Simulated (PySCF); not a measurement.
Al(F)3(MeCN) (C2H3AlF3N), SMILES CC#N.[F][Al]([F])[F] (of its parts, which are bonded in the computed structure), neutral, multiplicity 1. Atoms are numbered in the order given.

```xyz
10

Al     0.0000     0.0000    -1.0791
F     -0.4788     1.5645    -1.3845
F     -1.1155    -1.1969    -1.3845
F      1.5943    -0.3676    -1.3845
C      0.0000     0.0000     3.5054
C      0.0000     0.0000     2.0619
N      0.0000     0.0000     0.9124
H     -0.6472    -0.8090     3.8735
H     -0.3770     0.9650     3.8735
H      1.0242    -0.1560     3.8735
```
Charge 0, spin multiplicity 1.

Geometry: PBE0-D3(BJ)/def2-SVP. The structure was generated by enumeration; whether it is a known compound was not checked.

Level of theory: PBE0-D3(BJ)/def2-SVP (PySCF).

Frequencies are harmonic and unscaled.

Modes within 1.5 cm⁻¹ of each other (mostly degenerate sets) share a row, with their intensities summed.

| mode | ν (cm⁻¹) | IR (km/mol) | Raman (Å⁴/amu) | depolarisation | moving atoms (share of kinetic energy) |
|---|---|---|---|---|---|
| 1 | 12 | 0.0 | 0.0 | – | H 98 % |
| 2–3 | 58 | 2.5 | 2.3 | 0.75 | F 54 %, C 20 %, N 15 %, H 10 % |
| 4–5 | 187 | 1.3 | 0.3 | 0.75 | F 51 %, N 29 %, C 15 % |
| 6 | 236 | 46.1 | 0.2 | 0.52 | F 49 %, C 31 %, N 15 % |
| 7–8 | 268 | 59.6 | 0.8 | 0.75 | F 65 %, Al 19 %, C 8 % |
| 9 | 399 | 202.2 | 0.4 | 0.54 | Al 68 %, F 14 %, C 12 % |
| 10–11 | 433 | 7.5 | 5.7 | 0.75 | C 44 %, N 36 %, H 18 % |
| 12 | 694 | 62.1 | 3.7 | 0.00 | F 91 %, Al 9 % |
| 13–14 | 933 | 300.4 | 0.9 | 0.75 | Al 53 %, F 47 % |
| 15 | 1003 | 11.7 | 4.6 | 0.17 | C 51 %, N 30 %, H 19 % |
| 16–17 | 1033 | 21.8 | 0.8 | 0.75 | H 64 %, C 35 % |
| 18 | 1378 | 7.1 | 14.0 | 0.57 | H 75 %, C 24 % |
| 19–20 | 1425 | 35.7 | 25.4 | 0.75 | H 97 % |
| 21 | 2485 | 123.3 | 140.7 | 0.28 | C 60 %, N 40 % |
| 22 | 3076 | 5.9 | 175.0 | 0.01 | H 97 % |
| 23–24 | 3189 | 18.8 | 143.3 | 0.75 | H 90 %, C 10 % |
